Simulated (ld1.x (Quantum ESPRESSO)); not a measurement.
**Scattering properties, PAW potential for Cd**

cadmium (Cd), PAW, made with ld1.x (Quantum ESPRESSO) 7.5 (PBE, scalar-relativistic). Core [Ar] 3d10, reference 4s2 4p6 4d10 5s2 5p0. Waves: 4s (bound): rcut 1.50, rcutus 1.65 bohr; 5s (bound): rcut 1.50, rcutus 1.65 bohr; 4p (bound): rcut 1.55, rcutus 1.75 bohr; 5p (bound, empty): rcut 1.55, rcutus 1.75 bohr; 4d (bound): rcut 1.75, rcutus 2.10 bohr; 4d channel at 0.05 Ry: rcut 1.75, rcutus 2.10 bohr. Local part: all-electron potential smoothed inside 2.05 bohr (lloc = -2). Core correction: Bessel-smoothed model core, default radius (core density twice the valence density). Augmentation charge: PSQ, inside the norm-conserving radii.

The phase is arctan(r·u′/u) with u = r·R(r), unwrapped; energies in Ry, scanned from -10 to 5 Ry. A pole is an energy at which the radial function vanishes at the test radius. The pseudo phase is shifted by a multiple of π to meet the all-electron one at the reference energy, and phase errors are pseudo minus all-electron; the curves can meet again beyond the range given. Levels narrower than the energy grid can be missing from the lists of poles.

Question: For each channel, where are the poles, and over which energies does the pseudopotential scatter like the atom?

Answer:

```json
{"channel": "s", "radius (bohr)": "2.31", "reference energy (Ry)": "-0.42", "poles, all-electron": "-7.76, 2.78", "poles, pseudo": "-7.76, 2.79", "unbroken range about the reference energy with phases within 0.05 rad": "the whole range", "phase error 1 Ry above the reference energy (rad)": "+0.000"}
{"channel": "p", "radius (bohr)": "2.31", "reference energy (Ry)": "-0.09", "poles, all-electron": "-4.87, 4.32", "poles, pseudo": "-4.87, 4.32", "unbroken range about the reference energy with phases within 0.05 rad": "the whole range", "phase error 1 Ry above the reference energy (rad)": "+0.000"}
{"channel": "d", "radius (bohr)": "2.31", "reference energy (Ry)": "-0.86", "poles, all-electron": "-0.54", "poles, pseudo": "-0.54", "unbroken range about the reference energy with phases within 0.05 rad": "the whole range", "phase error 1 Ry above the reference energy (rad)": "+0.000"}
```

Phases in the p channel:

```csv
E (Ry),all-electron,pseudo
-10.00,1.427,1.427
-9.76,1.425,1.425
-9.52,1.423,1.423
-9.28,1.421,1.421
-9.04,1.419,1.419
-8.80,1.416,1.416
-8.56,1.414,1.414
-8.32,1.411,1.411
-8.08,1.408,1.408
-7.84,1.405,1.405
-7.60,1.402,1.402
-7.36,1.398,1.398
-7.12,1.394,1.394
-6.88,1.390,1.390
-6.64,1.385,1.385
-6.40,1.380,1.380
-6.16,1.373,1.373
-5.92,1.365,1.365
-5.68,1.353,1.353
-5.44,1.334,1.334
-5.20,1.284,1.284
-4.96,-0.635,-0.634
-4.72,-1.696,-1.696
-4.48,-1.742,-1.742
-4.24,-1.763,-1.763
-4.00,-1.777,-1.777
-3.76,-1.789,-1.789
-3.52,-1.800,-1.800
-3.28,-1.811,-1.811
-3.04,-1.823,-1.823
-2.80,-1.836,-1.836
-2.56,-1.850,-1.850
-2.32,-1.866,-1.866
-2.08,-1.885,-1.885
-1.84,-1.906,-1.906
-1.60,-1.931,-1.931
-1.36,-1.960,-1.960
-1.12,-1.997,-1.997
-0.88,-2.043,-2.043
-0.64,-2.102,-2.102
-0.40,-2.182,-2.182
-0.16,-2.293,-2.293
0.08,-2.453,-2.453
0.32,-2.689,-2.689
0.56,-3.023,-3.023
0.80,-3.417,-3.417
1.04,-3.771,-3.771
1.28,-4.028,-4.028
1.52,-4.203,-4.203
1.76,-4.323,-4.323
2.00,-4.409,-4.409
2.24,-4.473,-4.473
2.48,-4.523,-4.523
2.72,-4.563,-4.562
2.96,-4.595,-4.595
3.20,-4.622,-4.622
3.44,-4.646,-4.646
3.68,-4.667,-4.666
3.92,-4.685,-4.685
4.16,-4.702,-4.702
4.40,-4.718,-4.717
4.64,-4.732,-4.732
4.88,-4.746,-4.746
```

Time and hardware: the calculation behind this needed 1.4 s on one thread (processor not recorded).
